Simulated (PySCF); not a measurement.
Ground-state electric properties of a mixed set of molecules.

All values: PBE0/def2-SVPD (PySCF) at PBE0-D3(BJ)/def2-SVP geometries, gas phase, one conformer each. Core orbitals are frozen in the response; Δα² is half the sum of the squared differences of the principal polarisabilities.

Problem. Rank by polarisability anisotropy Δα, highest first.
A. `[CH3:1][O:2][CH2:3][O:4][CH:5]([F:6])[F:7]` with C1–O2–C3–O4 -69°, O2–C3–O4–C5 -70°, C3–O4–C5–F6 161°
B. ZnMe2(tn), `[CH3][Zn]1([CH3])<-[NH2]CCC[NH2]->1`
C. `[CH3:1][SiH2:2][CH:3]([SiH3:4])[SiH3:5]` with C1–Si2–C3–Si4 -65°

Solution. C (3.79 Å³), B (2.02 Å³), A (1.64 Å³).

Problem. Rank by mean static polarisability, lowest first.
A. `CPCC(C)(C)C`
B. `C[SiH2]C([SiH3])[SiH3]`
C. `COCOC(F)F`

Solution. C (7.36 Å³), A (15.17 Å³), B (16.03 Å³).

All values together:

| SMILES | formula | μ (D) | HOMO (eV) | LUMO (eV) | α (Å³) | Δα (Å³) | electrons | α per electron (Å³) | ΔSCF removal energy (eV) |
| --- | --- | --- | --- | --- | --- | --- | --- | --- | --- |
| C[SiH2]C([SiH3])[SiH3] | C2H12Si3 | 1.27 | -8.52 | 0.12 | 16.03 | 3.79 | 66 | 0.243 | 10.18 |
| COCOC(F)F | C3H6F2O2 | 2.69 | -8.62 | 0.59 | 7.36 | 1.64 | 58 | 0.127 | – |
| CPCC(C)(C)C | C6H15P | 1.24 | -6.60 | 0.47 | 15.17 | 3.93 | 66 | 0.230 | 8.57 |
| [CH3][Zn]1([CH3])<-[NH2]CCC[NH2]->1 | C5H16N2Zn | 5.91 | -5.66 | 0.10 | 15.98 | 2.02 | 90 | 0.178 | – |

Conformers: `[CH3:1][SiH2:2][CH:3]([SiH3:4])[SiH3:5]` with C1–Si2–C3–Si4 -65°; `[CH3:1][O:2][CH2:3][O:4][CH:5]([F:6])[F:7]` with C1–O2–C3–O4 -69°, O2–C3–O4–C5 -70°, C3–O4–C5–F6 161°; `[CH3:1][PH:2][CH2:3][C:4]([CH3:5])([CH3:6])[CH3:7]` with C1–P2–C3–C4 -177°; `[CH3][Zn]1([CH3])<-[NH2]CCC[NH2]->1` (singlet state).

A dash marks a removal energy that wasn't run or isn't settled.

Time and hardware: 4 timed runs behind this (TDDFT PBE0/def2-SVPD; inputs of 13 to 24 atoms) took 32 s to 3.7 min of wall time each, on 1 to 2 threads of various Arm Neoverse and Intel Xeon processors. The hosts were shared with other jobs, which can slow a run.
